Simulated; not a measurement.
Program: an electronic-structure code.

input.yaml

```yaml
crystal:
  periodic: [false, false, false]
  atoms:
    - { symbol: Si, position_ang: [-0.031792, -0.011106, -0.033617] }
    - { symbol: F, position_ang: [-0.052001, -0.165675, 1.571661] }
    - { symbol: C, position_ang: [1.723566, -0.020849, -0.609647] }
    - { symbol: H, position_ang: [2.256968, -0.908489, -0.255234] }
    - { symbol: H, position_ang: [1.765907, -0.009311, -1.703035] }
    - { symbol: H, position_ang: [2.253367, 0.863266, -0.240812] }
    - { symbol: O, position_ang: [-0.714737, 1.405714, -0.498871] }
    - { symbol: H, position_ang: [-1.679373, 1.409516, -0.504216] }
    - { symbol: O, position_ang: [-0.968893, -1.237994, -0.621393] }
    - { symbol: H, position_ang: [-1.028812, -2.021472, -0.063435] }
magnetization:
  spin_polarized: true
  initial_magnetization: 1
basis:
  gaussian: { orbitals: "6-31G*" }
hamiltonian:
  xc: pbe0
  dispersion: d4
md:
  timestep: 0.5
  n_steps: 25
  ensemble: nvt_nose_hoover
  temperature: 1000.0
  initial_velocities: maxwell_boltzmann
  seed: 665122
```

Run as:

```bash
$ dft run input.yaml --threads 1 --pin off --max-ram 2048MiB --backend cpu --events-out ev --progress --plain --runs-dir out
```

**Question.** What does the program answer?

**Answer.** The input was rejected before any iteration.

```
Error: a molecule whose nuclei and cores have a total charge of 50 cannot have a net charge of 0 together with 1 unpaired electrons
```

Run time: the PBE0-D4/6-31G* dynamics run behind this (10 atoms in its input) lasted 0.03 s of wall time on one thread of Arm Neoverse V1. The host was shared, so the time is rough. The program was a development build.
